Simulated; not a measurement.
Species: the hassium ion Hs5+. Configuration: [Rn] 5f14 6d3.

All-electron calculation, Dirac Kohn-Sham, LB94 model potential, spin-unpolarised, spherical densities, finite nucleus; open shells fill j = l - 1/2 first; Fermi nuclear charge, rms radius 5.97 fm (estimated from 0.836 A^(1/3) + 0.57 fm). Program: a radial shooting solver on a logarithmic mesh with Libxc functionals.

Energy parts (Ry):
| part | energy |
|---|---|
| kinetic | 118023.4281 |
| electron-nucleus | -233017.4137 |
| Hartree | 30586.0895 |
(The LB94 potential has no energy functional, so no total or exchange-correlation energy is given.)

Orbitals (lengths in bohr, moments of r in powers of bohr; r(90%) holds 90 % of the orbital's charge):
orbital	occ.	eigenvalue (Ry)	<r^2>	<r>	r(90%)
1s1/2	2	-12792.54	0.0001597	0.01051	0.0199
2s1/2	2	-2558.900	0.002281	0.04311	0.0694
2p1/2	2	-2491.007	0.001489	0.03377	0.0588
2p3/2	4	-1837.189	0.002638	0.04647	0.0757
3s1/2	2	-681.9921	0.01498	0.1137	0.169
3p1/2	2	-648.6348	0.01314	0.1054	0.161
3p3/2	4	-492.0409	0.01909	0.1280	0.192
3d3/2	4	-438.9103	0.01404	0.1093	0.170
3d5/2	6	-410.9313	0.01556	0.1156	0.178
4s1/2	2	-193.8587	0.06776	0.2446	0.351
4p1/2	2	-177.6978	0.06594	0.2402	0.349
4p3/2	4	-133.9317	0.09031	0.2820	0.406
4d3/2	4	-108.3662	0.08635	0.2739	0.404
4d5/2	6	-101.0213	0.09340	0.2852	0.419
4f5/2	6	-67.45590	0.08112	0.2649	0.404
4f7/2	8	-65.32179	0.08426	0.2703	0.411
5s1/2	2	-51.54833	0.2652	0.4865	0.686
5p1/2	2	-44.48606	0.2769	0.4959	0.705
5p3/2	4	-32.20558	0.3803	0.5820	0.825
5d3/2	4	-21.83791	0.4388	0.6220	0.899
5d5/2	6	-20.08223	0.4773	0.6489	0.937
5f5/2	6	-8.13802	0.7262	0.7875	1.20
5f7/2	8	-7.80283	0.7635	0.8072	1.23
6s1/2	2	-12.50880	1.156	1.018	1.44
6p1/2	2	-10.09450	1.342	1.095	1.56
6p3/2	4	-7.70509	1.947	1.321	1.88
6d3/2	3	-4.90300	3.045	1.646	2.38
6d5/2	0	-4.68447	3.321	1.721	2.48

The highest occupied level is 6d3/2 at -66.709 eV. For comparison, the ionisation energy in NIST's Atomic Spectra Database is 64.0 eV (semi-empirical). In exact Kohn-Sham theory the highest level is minus the ionisation energy, but local and semilocal functionals leave it too shallow, through self-interaction and a potential that decays too fast; potentials with the right tail come closer. Summed over all electrons, <r^2> = 42.60 bohr^2, which gives a Langevin (diamagnetic) susceptibility term of -33.7 x 10^-6 cm^3/mol. The density falls to 0.001 e/bohr^3 at r = 3.15 bohr.

Beside tabulated values, note that spin-unpolarised runs miss the spin-polarisation part of the exchange energy of open shells.

Time and hardware: the calculation behind this took 0.17 s of wall time on one thread (processor not recorded).
